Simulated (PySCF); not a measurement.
CuF, charge +1, doublet, at a GFN2-xTB geometry (such geometries of metal compounds can be far from the true shape) (the multiplicity is a formal guess). Base run: B3LYP/6-31G in PySCF.

Geometry (Å):
```xyz
2

Cu     0.0000     0.0000    -0.4071
F      0.0000     0.0000     1.3117
```
Charge +1, spin multiplicity 2.
Orbitals are unrestricted.
All else is at PySCF's defaults.
Base energy -1739.70315 Eh.

Variants of this job, named by their change:

| change | ΔE vs base (kcal/mol) | <S^2> | SCF cycles | outcome |
|---|---|---|---|---|
| base | 0.000 | 0.753 | 14 | converged |
| charge = 1; multiplicity = 4 | 95.3 | 3.755 | 14 | converged |
| reference = restricted open-shell | -4.80 | 0.750 | 20 | converged |
| charge = 2; multiplicity = 1 | 496.1 | 0.000 | 18 | converged |
| charge = 3; multiplicity = 2; reference = restricted open-shell | ? | 0.750 | 22 | converged |
| charge = 1; multiplicity = 6; reference = restricted open-shell | 347.9 | 8.750 | 50 | converged |
| charge = 2; multiplicity = 3 | 474.6 | 2.006 | 16 | converged |
| charge = 1; multiplicity = 6 | - | - | 50 | not converged |
| charge = 2; multiplicity = 3; reference = restricted open-shell | 460.4 | 2.000 | 22 | converged |
| charge = 3; multiplicity = 2 | - | - | 50 | not converged |
| charge = 0; multiplicity = 1 | -216.4 | 0.000 | 11 | converged |

Task: Fill in the missing entry.

Result: 
- charge = 3; multiplicity = 2; reference = restricted open-shell, ΔE vs base (kcal/mol): 1254.0

Open shells are given as the SCF converged; they aren't shown to be the lowest states, and a large step between rows can be another state. For the same state an unrestricted energy cannot lie above the restricted open-shell one. Here it does for the base doublet (by 4.80 kcal/mol) and for the charge 2 triplet (474.6 against 460.4), so both unrestricted runs converged on a higher solution, and every ΔE is measured from a base that is not the cation's lowest doublet.

All states are at the same geometry, so the differences are vertical. Another spin state of an ion may lie lower. Anions depend strongly on diffuse functions, and one that lies above the neutral species isn't bound at this level. A row whose <S^2> is well above S(S+1) is a mixture of spin states.
